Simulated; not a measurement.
Molecular dynamics of ClH3Sn

Input:

```yaml
crystal:
  periodic: [false, false, false]
  atoms:
    - { symbol: Sn, position_ang: [-0.042676, 0.000568, 0.012288] }
    - { symbol: H, position_ang: [0.031988, -0.278135, 1.722281] }
    - { symbol: Cl, position_ang: [2.185888, 0.006235, -0.76434] }
    - { symbol: H, position_ang: [-0.632217, 1.413098, -0.781701] }
    - { symbol: H, position_ang: [-0.996361, -1.421149, -0.248775] }
basis:
  gaussian: { orbitals: def2-SVP }
hamiltonian:
  xc: pbe
md:
  timestep: 0.5
  n_steps: 250
  ensemble: nvt_langevin
  temperature: 300.0
  initial_velocities: maxwell_boltzmann
  seed: 601298
  friction: 0.005
  temperature_schedule:
    - { n_steps: 62, end_temperature: 300.0 }
    - { n_steps: 188, end_temperature: 600.0 }
```

Launched with:

```bash
$ dft run input.yaml --threads 1 --pin off --max-ram 2048MiB --backend cpu --events-out ev --progress --plain --runs-dir out
```

It goes on from the last frame of an earlier run, with new velocities.

Output, in part (one step line in 9, the closing report, with atoms numbered from 0):

```
md step     0: t =     0.00 fs  T =   240.0 K (target 300.0 K)  F+E_penalty+E_count = -18393.59343846 eV  E_kin = 0.155112 eV  (22 SCF iters)
md step     9: t =     4.50 fs  T =   216.2 K (target 300.0 K)  F+E_penalty+E_count = -18393.59050806 eV  E_kin = 0.139747 eV  (24 SCF iters)
md step    18: t =     9.00 fs  T =   414.3 K (target 300.0 K)  F+E_penalty+E_count = -18393.73863400 eV  E_kin = 0.267750 eV  (23 SCF iters)
md step    27: t =    13.50 fs  T =   295.2 K (target 300.0 K)  F+E_penalty+E_count = -18393.66266340 eV  E_kin = 0.190784 eV  (24 SCF iters)
md step    36: t =    18.00 fs  T =   335.3 K (target 300.0 K)  F+E_penalty+E_count = -18393.68562527 eV  E_kin = 0.216724 eV  (24 SCF iters)
md step    45: t =    22.50 fs  T =   114.4 K (target 300.0 K)  F+E_penalty+E_count = -18393.56365132 eV  E_kin = 0.073941 eV  (24 SCF iters)
md step    54: t =    27.00 fs  T =   262.0 K (target 300.0 K)  F+E_penalty+E_count = -18393.66340357 eV  E_kin = 0.169359 eV  (24 SCF iters)
md step    63: t =    31.50 fs  T =   238.8 K (target 300.8 K)  F+E_penalty+E_count = -18393.66599847 eV  E_kin = 0.154319 eV  (22 SCF iters)
md step    72: t =    36.00 fs  T =   424.0 K (target 315.2 K)  F+E_penalty+E_count = -18393.76738781 eV  E_kin = 0.274020 eV  (22 SCF iters)
md step    81: t =    40.50 fs  T =   262.5 K (target 329.5 K)  F+E_penalty+E_count = -18393.63298547 eV  E_kin = 0.169638 eV  (24 SCF iters)
md step    90: t =    45.00 fs  T =   237.8 K (target 343.9 K)  F+E_penalty+E_count = -18393.64064103 eV  E_kin = 0.153667 eV  (24 SCF iters)
md step    99: t =    49.50 fs  T =   112.5 K (target 358.2 K)  F+E_penalty+E_count = -18393.57047480 eV  E_kin = 0.072728 eV  (23 SCF iters)
md step   108: t =    54.00 fs  T =   293.5 K (target 372.6 K)  F+E_penalty+E_count = -18393.67544082 eV  E_kin = 0.189676 eV  (22 SCF iters)
md step   117: t =    58.50 fs  T =   292.6 K (target 387.0 K)  F+E_penalty+E_count = -18393.68019046 eV  E_kin = 0.189133 eV  (24 SCF iters)
md step   126: t =    63.00 fs  T =   455.8 K (target 401.3 K)  F+E_penalty+E_count = -18393.77649138 eV  E_kin = 0.294613 eV  (24 SCF iters)
md step   135: t =    67.50 fs  T =   296.1 K (target 415.7 K)  F+E_penalty+E_count = -18393.64357126 eV  E_kin = 0.191366 eV  (24 SCF iters)
md step   144: t =    72.00 fs  T =   253.2 K (target 430.1 K)  F+E_penalty+E_count = -18393.60949860 eV  E_kin = 0.163667 eV  (24 SCF iters)
md step   153: t =    76.50 fs  T =   108.7 K (target 444.4 K)  F+E_penalty+E_count = -18393.51897482 eV  E_kin = 0.070242 eV  (26 SCF iters)
md step   162: t =    81.00 fs  T =   344.6 K (target 458.8 K)  F+E_penalty+E_count = -18393.67924677 eV  E_kin = 0.222686 eV  (24 SCF iters)
md step   171: t =    85.50 fs  T =   394.8 K (target 473.1 K)  F+E_penalty+E_count = -18393.71821427 eV  E_kin = 0.255129 eV  (22 SCF iters)
md step   180: t =    90.00 fs  T =   356.1 K (target 487.5 K)  F+E_penalty+E_count = -18393.75302667 eV  E_kin = 0.230120 eV  (22 SCF iters)
md step   189: t =    94.50 fs  T =   240.5 K (target 501.9 K)  F+E_penalty+E_count = -18393.64100763 eV  E_kin = 0.155462 eV  (24 SCF iters)
md step   198: t =    99.00 fs  T =   207.1 K (target 516.2 K)  F+E_penalty+E_count = -18393.64143090 eV  E_kin = 0.133833 eV  (22 SCF iters)
md step   207: t =   103.50 fs  T =   219.9 K (target 530.6 K)  F+E_penalty+E_count = -18393.65025984 eV  E_kin = 0.142107 eV  (22 SCF iters)
md step   216: t =   108.00 fs  T =   436.2 K (target 544.9 K)  F+E_penalty+E_count = -18393.76112682 eV  E_kin = 0.281918 eV  (24 SCF iters)
md step   225: t =   112.50 fs  T =   316.1 K (target 559.3 K)  F+E_penalty+E_count = -18393.68753539 eV  E_kin = 0.204314 eV  (24 SCF iters)
md step   234: t =   117.00 fs  T =   328.1 K (target 573.7 K)  F+E_penalty+E_count = -18393.67733310 eV  E_kin = 0.212053 eV  (24 SCF iters)
md step   243: t =   121.50 fs  T =   143.1 K (target 588.0 K)  F+E_penalty+E_count = -18393.57521544 eV  E_kin = 0.092460 eV  (24 SCF iters)
md step   250: t =   125.00 fs  T =   154.4 K (target 599.2 K)  F+E_penalty+E_count = -18393.56882771 eV  E_kin = 0.099781 eV  (22 SCF iters)
Total energy: -18393.56886249 eV, -675.9511880876 hartree
Atom 0 at    -0.069473     0.122604     0.040876 Å, force    -0.115854     0.406090     0.294705 eV/Å
Atom 1 at    -0.167842     0.388377     1.740181 Å, force     0.238313    -0.643303     0.190681 eV/Å
Atom 2 at     2.121901    -0.004005    -0.800369 Å, force     0.440392     0.056380     0.046121 eV/Å
Atom 3 at    -0.720021     1.631448    -0.317100 Å, force    -0.217779     0.658292    -0.600609 eV/Å
Atom 4 at    -0.789313    -1.104052    -0.859935 Å, force    -0.345074    -0.477459     0.069101 eV/Å
Dipole moment:    -0.425087    -0.075242     0.173698 e Å
```

All steps were run. The schedule's set-point averaged 500 K over the second half and the system 282 K, so it lags behind the ramp. A run of 0.12 ps of so small a system gives no equilibrium averages.

The same pairs are bonded in the first frame and the last. Pairs count as bonded within 1.25 times the sum of covalent radii (0.12 Å more for H–H).

Last frame:

```xyz
5
Properties=species:S:1:pos:R:3
Sn -0.070 0.123 0.041
H -0.168 0.388 1.740
Cl 2.122 -0.004 -0.800
H -0.720 1.631 -0.317
H -0.789 -1.104 -0.860
```

Run time: 5 min on 1 thread of Arm Neoverse V1, with other jobs on the host, peak memory 0.097 GiB.
